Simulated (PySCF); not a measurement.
H3Si (SMILES [SiH3]), doublet, at a GFN2-xTB geometry; BLYP/6-31G (PySCF).

A correct input:

PySCF was given this input:
```python
from pyscf import gto, scf, dft

mol = gto.Mole()
mol.atom = '''
Si
H  1 1.449152
H  1 1.449152 2 115.329522
H  1 1.449152 3 115.329522 2 138.392648
'''
mol.basis = '6-31g'
mol.charge = 0
mol.spin = 1
mol.verbose = 4
mol.build()

mf = dft.UKS(mol)
mf.xc = 'blyp'
mf.kernel()
```

It converges to -291.16907 Eh.

Edit:
```diff
 H  1 1.449152
-H  1 1.449152 2 115.329522
+H  1 1.449152 2 2.012880
 H  1 1.449152 3 115.329522 2 138.392648
```

Predict the outcome of the edited job.

The angle in row 3 of the Z-matrix is in radians. The run ends without an error, but with the wrong result: -282.25271 Eh against -291.16907 Eh for the correct input (8.92 Eh). Signs: nuclear repulsion 26.16 Eh in place of 15.99 Eh.

Edit:
```diff
 mol.spin = 1
+mol.max_memory = 4
 mol.build()
```

Predict the outcome of the edited job.

max_memory was typed in GB, but PySCF reads MB. The program accepts it and gives the same energy as the correct input, -291.16907 Eh, so here the slip does no harm.

Edit:
```diff
 H  1 1.449152
-H  1 1.449152 2 115.329522
+H  1 1.449152 1 115.329522
 H  1 1.449152 3 115.329522 2 138.392648
```

What happens when this is run?

Row 3 names one atom for both the bond and the angle. The program stops before any SCF cycle: `numpy.linalg.LinAlgError: A singular matrix detected: slice(s) [0] are singular.`.

Edit:
```diff
-mf = dft.UKS(mol)
+mf = dft.RKS(mol)
 mf.xc = 'blyp'
```

Predict the outcome of the edited job.

A restricted method was typed for an open shell. The run ends without an error, but with the result of another method (restricted open-shell): -291.16880 Eh against -291.16907 Eh for the correct input (0.171 kcal/mol).
